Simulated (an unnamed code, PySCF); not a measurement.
Input for the unnamed code:
Unnamed-code input:
```yaml
crystal:
  periodic: [false, false, false]
  atoms:
    - {symbol: C, position_ang: [0.21717987, -0.91449073, -0.59601318]}
    - {symbol: C, position_ang: [-0.92228953, -1.40677613, -0.29209703]}
    - {symbol: C, position_ang: [-1.35098049, 0.04650264, -0.27540255]}
    - {symbol: C, position_ang: [-0.59871483, 1.03462980, 0.25880565]}
    - {symbol: Si, position_ang: [1.21657692, 0.45676044, 0.37111986]}
    - {symbol: H, position_ang: [-1.56751775, -2.25784208, -0.31477728]}
    - {symbol: H, position_ang: [-2.30619325, 0.20480184, -0.76405178]}
    - {symbol: H, position_ang: [-0.96352149, 2.05258159, 0.23580787]}
    - {symbol: H, position_ang: [2.06567927, 1.22453648, -0.52124723]}
    - {symbol: H, position_ang: [1.66830616, -0.17791733, 1.59683304]}
basis:
  gaussian:
    orbitals: STO-3G
total_charge: 1
magnetization: {spin_polarized: false}
correlation: {method: ccsd_t, electrons: outside_noble_gas}
accuracy: high
```

Problem. Give the equivalent PySCF input.

Solution. Several could match; the one computed here: 
```python
from pyscf import gto, scf, cc

mol = gto.M(
    atom='''
C     0.21717987   -0.91449073   -0.59601318
C    -0.92228953   -1.40677613   -0.29209703
C    -1.35098049    0.04650264   -0.27540255
C    -0.59871483    1.03462980    0.25880565
Si    1.21657692    0.45676044    0.37111986
H    -1.56751775   -2.25784208   -0.31477728
H    -2.30619325    0.20480184   -0.76405178
H    -0.96352149    2.05258159    0.23580787
H     2.06567927    1.22453648   -0.52124723
H     1.66830616   -0.17791733    1.59683304
''',
    basis='sto-3g',
    charge=1,
    verbose=4,
)

mf = scf.RHF(mol)
mf.kernel()

mycc = cc.CCSD(mf, frozen=9)
mycc.kernel()
et = mycc.ccsd_t()
print('E(CCSD(T)) = %.10f' % (mycc.e_tot + et))
```

Both were run: the unnamed code gave -438.121354 Eh and PySCF -438.121354 Eh, 0.000 mEh apart.
